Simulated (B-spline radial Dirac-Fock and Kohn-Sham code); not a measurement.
## Compton profile of Fm⁶¹⁺

System: fermium as Fm⁶¹⁺ in the configuration 1s2 2s2 2p6 3s2 3p6 3d10 4s2 4p6 4d3.

Method: the impulse approximation on Dirac-Fock densities. Computed with a radial finite-basis atomic code. pz is in atomic units of momentum; subshell profiles are per electron, for a selection of subshells; open shells are spread over both j values by their weights.

| pz | J total | J 3d3/2 | J 3d5/2 | J 4d5/2 |
| --- | --- | --- | --- | --- |
| 0 | 1.305 | 0.0213 | 0.0222 | 0.0445 |
| 0.6 | 1.301 | 0.0213 | 0.0222 | 0.0445 |
| 0.8 | 1.299 | 0.0213 | 0.0222 | 0.0445 |
| 1 | 1.296 | 0.0213 | 0.0222 | 0.0445 |
| 1.2 | 1.292 | 0.0213 | 0.0222 | 0.0445 |
| 1.4 | 1.287 | 0.0213 | 0.0222 | 0.0445 |
| 1.6 | 1.281 | 0.0213 | 0.0222 | 0.0445 |
| 1.8 | 1.275 | 0.0213 | 0.0222 | 0.0445 |
| 2 | 1.268 | 0.0213 | 0.0222 | 0.0445 |
| 2.5 | 1.246 | 0.0213 | 0.0222 | 0.0445 |
| 3 | 1.220 | 0.0213 | 0.0222 | 0.0444 |
| 4 | 1.154 | 0.0213 | 0.0222 | 0.0439 |
| 5 | 1.074 | 0.0213 | 0.0221 | 0.0427 |
| 7 | 0.8925 | 0.0212 | 0.0220 | 0.0367 |
| 10 | 0.6607 | 0.0206 | 0.0212 | 0.0210 |
| 15 | 0.4388 | 0.0174 | 0.0176 | 0.00460 |
| 20 | 0.2938 | 0.0124 | 0.0121 | 0.00287 |
| 30 | 0.1334 | 0.00443 | 0.00400 | 0.00175 |
| 40 | 0.06865 | 0.00134 | 0.00112 | 0.000559 |
| 60 | 0.02381 | 0.000138 | 9.88e-05 | 5.03e-05 |
| 100 | 0.005971 | 4.16e-06 | 2.20e-06 | 1.08e-06 |

J(0) = 1.305. The 4p3/2 subshell gives the largest part, 18 %.

Mean momentum ⟨p⟩ by subshell (a.u.): 1s1/2 132, 2s1/2 46.9, 2p1/2 60.3, 2p3/2 45.7, 3s1/2 23.2, 3p1/2 27.5, 3p3/2 23.3, 3d3/2 27.7, 3d5/2 26.6, 4s1/2 14.0, 4p1/2 15.7, 4p3/2 14.1, 4d3/2 16.0, 4d5/2 15.6.
